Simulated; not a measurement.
Relaxation of Cl2H2O2Ti (intended: SMILES [OH][Ti]([OH])([Cl])[Cl]; torsions set: H6-O1-Ti2-Cl4 = -120 deg, Cl4-Ti2-O3-H7 = 180 deg). Method: PBE0/def2-TZVP, restricted.

Input:
```yaml
crystal:
  periodic: [false, false, false]
  atoms:
    - { symbol: O, position_ang: [-0.5543, -1.4315, -0.8465] }
    - { symbol: Ti, position_ang: [-0.2701, 0.2713, 0.0929] }
    - { symbol: O, position_ang: [1.2227, 1.2383, -0.7431] }
    - { symbol: Cl, position_ang: [-2.2083, 1.567, -0.0407] }
    - { symbol: Cl, position_ang: [0.2336, -0.1512, 2.3337] }
    - { symbol: H, position_ang: [-0.4207, -2.1229, -0.1504] }
    - { symbol: H, position_ang: [1.9971, 0.6289, -0.6459] }
basis:
  gaussian: { orbitals: def2-TZVP }
hamiltonian:
  xc: pbe0
magnetization:
  spin_polarized: false
relax:
  f_tol: 0.004
  max_steps: 150
  escape_saddle: false
```

Output:

```
[...]
relax step   7: F+E_penalty+E_count = -52278.59947999 eV  Δ(F+E_penalty+E_count) = -3.101e-2 eV  max|allowed force component| = 2.085e-1 eV/Å  Δτ_max = 0.0885 Å  (35 SCF iters, accepted)
these checks for a lower state are left out or cut short: starts, cluster_reference, orbital_swaps, neighbouring_geometries, increment
integrals: 0.15 GiB planned
1392 factors; their error is unknown
mean field: 1.28 GiB planned
mean field -52278.60972724 eV, -1921.2034717616 hartree, gradient 8.2e-6 eV, S^2 0.000000; 0 other end points of the search recorded, 0 dependent functions left out
the calculation of the forces begins
reference -52278.60976262 eV, -1921.2034730620 hartree; 37, 37 occupied and 156, 156 virtual orbitals, 1392 factors
relax step   8: F+E_penalty+E_count = -52278.60972724 eV  Δ(F+E_penalty+E_count) = -1.025e-2 eV  max|allowed force component| = 5.248e-2 eV/Å  Δτ_max = 0.0999 Å  (35 SCF iters, accepted)
these checks for a lower state are left out or cut short: starts, cluster_reference, orbital_swaps, neighbouring_geometries, increment
integrals: 0.15 GiB planned
1392 factors; their error is unknown
mean field: 1.28 GiB planned
mean field -52278.61152195 eV, -1921.2035377159 hartree, gradient 8.9e-6 eV, S^2 0.000000; 0 other end points of the search recorded, 0 dependent functions left out
the calculation of the forces begins
reference -52278.61155733 eV, -1921.2035390161 hartree; 37, 37 occupied and 156, 156 virtual orbitals, 1392 factors
relax step   9: F+E_penalty+E_count = -52278.61152195 eV  Δ(F+E_penalty+E_count) = -1.795e-3 eV  max|allowed force component| = 3.897e-2 eV/Å  Δτ_max = 0.0373 Å  (35 SCF iters, accepted)
these checks for a lower state are left out or cut short: starts, cluster_reference, orbital_swaps, neighbouring_geometries, increment
integrals: 0.15 GiB planned
1392 factors; their error is unknown
mean field: 1.28 GiB planned
mean field -52278.61173987 eV, -1921.2035457244 hartree, gradient 2.1e-5 eV, S^2 0.000000; 0 other end points of the search recorded, 0 dependent functions left out
the calculation of the forces begins
reference -52278.61177525 eV, -1921.2035470247 hartree; 37, 37 occupied and 156, 156 virtual orbitals, 1392 factors
relax step  10: F+E_penalty+E_count = -52278.61173987 eV  Δ(F+E_penalty+E_count) = -2.179e-4 eV  max|allowed force component| = 2.572e-2 eV/Å  Δτ_max = 0.0097 Å  (35 SCF iters, accepted)
these checks for a lower state are left out or cut short: starts, cluster_reference, orbital_swaps, neighbouring_geometries, increment
integrals: 0.15 GiB planned
1392 factors; their error is unknown
mean field: 1.28 GiB planned
mean field -52278.61219426 eV, -1921.2035624229 hartree, gradient 2.2e-5 eV, S^2 0.000000; 0 other end points of the search recorded, 0 dependent functions left out
the calculation of the forces begins
reference -52278.61222966 eV, -1921.2035637238 hartree; 37, 37 occupied and 156, 156 virtual orbitals, 1392 factors
relax step  11: F+E_penalty+E_count = -52278.61219426 eV  Δ(F+E_penalty+E_count) = -4.544e-4 eV  max|allowed force component| = 8.144e-3 eV/Å  Δτ_max = 0.0339 Å  (34 SCF iters, accepted)
these checks for a lower state are left out or cut short: starts, cluster_reference, orbital_swaps, neighbouring_geometries, increment
integrals: 0.15 GiB planned
1392 factors; their error is unknown
mean field: 1.28 GiB planned
mean field evaluation 96: about -52278.4057 eV, gradient 1.1e0 eV
mean field -52278.61226859 eV, -1921.2035651547 hartree, gradient 1.7e-5 eV, S^2 0.000000; 0 other end points of the search recorded, 0 dependent functions left out
the calculation of the forces begins
reference -52278.61230400 eV, -1921.2035664557 hartree; 37, 37 occupied and 156, 156 virtual orbitals, 1392 factors
relax step  12: F+E_penalty+E_count = -52278.61226859 eV  Δ(F+E_penalty+E_count) = -7.434e-5 eV  max|allowed force component| = 8.598e-3 eV/Å  Δτ_max = 0.0189 Å  (34 SCF iters, accepted)
these checks for a lower state are left out or cut short: starts, cluster_reference, orbital_swaps, neighbouring_geometries, increment
integrals: 0.15 GiB planned
1392 factors; their error is unknown
mean field: 1.28 GiB planned
mean field -52278.61222002 eV, -1921.2035633697 hartree, gradient 1.3e-5 eV, S^2 0.000000; 0 other end points of the search recorded, 0 dependent functions left out
the calculation of the forces begins
reference -52278.61225543 eV, -1921.2035646709 hartree; 37, 37 occupied and 156, 156 virtual orbitals, 1392 factors
relax step  13: F+E_penalty+E_count = -52278.61222002 eV  Δ(F+E_penalty+E_count) = +4.857e-5 eV  max|allowed force component| = 7.157e-2 eV/Å  Δτ_max = 0.0211 Å  (34 SCF iters, rejected (line search))
these checks for a lower state are left out or cut short: starts, cluster_reference, orbital_swaps, neighbouring_geometries, increment
integrals: 0.15 GiB planned
1392 factors; their error is unknown
mean field: 1.28 GiB planned
mean field -52278.61230167 eV, -1921.2035663703 hartree, gradient 1.9e-5 eV, S^2 0.000000; 0 other end points of the search recorded, 0 dependent functions left out
the calculation of the forces begins
reference -52278.61233707 eV, -1921.2035676713 hartree; 37, 37 occupied and 156, 156 virtual orbitals, 1392 factors
relax step  14: F+E_penalty+E_count = -52278.61230167 eV  Δ(F+E_penalty+E_count) = -3.308e-5 eV  max|allowed force component| = 8.602e-4 eV/Å  Δτ_max = 0.0087 Å  (35 SCF iters, accepted)
these checks for a lower state are left out or cut short: starts, cluster_reference, orbital_swaps, neighbouring_geometries, increment
integrals: 0.15 GiB planned
1392 factors; their error is unknown
mean field: 1.28 GiB planned
mean field -52278.61230745 eV, -1921.2035665825 hartree, gradient 1.9e-5 eV, S^2 0.000000; 0 other end points of the search recorded, 0 dependent functions left out
the calculation of the forces begins
reference -52278.61234285 eV, -1921.2035678835 hartree; 37, 37 occupied and 156, 156 virtual orbitals, 1392 factors
relax step  15: F+E_penalty+E_count = -52278.61230745 eV  Δ(F+E_penalty+E_count) = -5.774e-6 eV  max|allowed force component| = 1.579e-2 eV/Å  Δτ_max = 0.0107 Å  (35 SCF iters, accepted)
these checks for a lower state are left out or cut short: starts, cluster_reference, orbital_swaps, neighbouring_geometries, increment
integrals: 0.15 GiB planned
1392 factors; their error is unknown
mean field: 1.28 GiB planned
mean field evaluation 128: about -52278.6123 eV, gradient 3.1e-3 eV
mean field -52278.61230941 eV, -1921.2035666546 hartree, gradient 2.0e-5 eV, S^2 0.000000; 0 other end points of the search recorded, 0 dependent functions left out
the calculation of the forces begins
reference -52278.61234481 eV, -1921.2035679555 hartree; 37, 37 occupied and 156, 156 virtual orbitals, 1392 factors
relax step  16: F+E_penalty+E_count = -52278.61230941 eV  Δ(F+E_penalty+E_count) = -1.960e-6 eV  max|allowed force component| = 6.426e-3 eV/Å  Δτ_max = 0.0017 Å  (36 SCF iters, accepted)
these checks for a lower state are left out or cut short: starts, cluster_reference, orbital_swaps, neighbouring_geometries, increment
integrals: 0.15 GiB planned
1392 factors; their error is unknown
mean field: 1.28 GiB planned
mean field -52278.61231070 eV, -1921.2035667022 hartree, gradient 7.2e-6 eV, S^2 0.000000; 0 other end points of the search recorded, 0 dependent functions left out
the calculation of the forces begins
reference -52278.61234610 eV, -1921.2035680032 hartree; 37, 37 occupied and 156, 156 virtual orbitals, 1392 factors
relax step  17: F+E_penalty+E_count = -52278.61231070 eV  Δ(F+E_penalty+E_count) = -1.297e-6 eV  max|allowed force component| = 2.718e-4 eV/Å  Δτ_max = 0.0008 Å  (26 SCF iters, accepted)
integrals: 0.15 GiB planned
1392 factors; their error is unknown
mean field: 1.28 GiB planned
mean field -52278.61231070 eV, -1921.2035667022 hartree, gradient 8.1e-6 eV, S^2 0.000000; 1 other end points of the search recorded, 0 dependent functions left out
the calculation of the forces begins
reference -52278.61234610 eV, -1921.2035680032 hartree; 37, 37 occupied and 156, 156 virtual orbitals, 1392 factors
Total energy: -52278.61234610 eV, -1921.2035680032 hartree
Atom 0 at    -0.272341    -1.360585    -0.492713 Å, force     0.000234     0.000272     0.000014 eV/Å
Atom 1 at    -0.152009     0.231124     0.247555 Å, force    -0.000002    -0.000074    -0.000123 eV/Å
Atom 2 at     1.231330     1.086797    -0.447135 Å, force     0.000005     0.000055     0.000016 eV/Å
Atom 3 at    -2.007980     1.348447    -0.138089 Å, force     0.000054    -0.000086     0.000075 eV/Å
Atom 4 at     0.111575    -0.001695     2.419626 Å, force    -0.000049     0.000050     0.000041 eV/Å
Atom 5 at    -0.796544    -2.162230    -0.479043 Å, force    -0.000185    -0.000126    -0.000022 eV/Å
Atom 6 at     1.885969     0.858043    -1.110201 Å, force    -0.000056    -0.000091    -0.000000 eV/Å
Dipole moment:     0.231102    -0.478908    -0.443267 e Å
```

Vibrations at the relaxed geometry, end of the output:

```
the calculation of the forces begins
reference -52278.61227174 eV, -1921.2035652701 hartree; 37, 37 occupied and 156, 156 virtual orbitals, 1392 factors
Total energy: -52278.61235128 eV, -1921.2035681935 hartree
Atom 0 at    -0.272341    -1.360585    -0.492713 Å, force     0.000237     0.000333     0.000044 eV/Å
Atom 1 at    -0.152009     0.231124     0.247555 Å, force    -0.000109    -0.000063    -0.000217 eV/Å
Atom 2 at     1.231331     1.086797    -0.447135 Å, force     0.000027     0.000068    -0.000039 eV/Å
Atom 3 at    -2.007980     1.348447    -0.138089 Å, force     0.000056    -0.000087    -0.000024 eV/Å
Atom 4 at     0.111574    -0.001695     2.419626 Å, force     0.000035    -0.000039     0.000249 eV/Å
Atom 5 at    -0.796544    -2.162230    -0.479043 Å, force    -0.000187    -0.000125    -0.000019 eV/Å
Atom 6 at     1.885969     0.858043    -1.110201 Å, force    -0.000059    -0.000086     0.000006 eV/Å
Dipole moment:     0.231101    -0.478907    -0.443267 e Å
Vibrations: 98.52 122.05 159.65 161.65 185.84 197.55 265.24 314.35 404.16 451.57 493.31 795.54 826.83 3913.83 3934.95 cm⁻¹, zero-point energy 0.764055 eV
```

Outcome: the intended bonds are there; minimum. Bonds are judged by distance (1.2 times the sum of covalent radii, 1.32 for bridging hydrogen, 1.5 where pieces are held stiffly; atoms across a flat four-ring of two O, N, S or halogen bridges, and doubly bridged s-block atoms, are not joined).
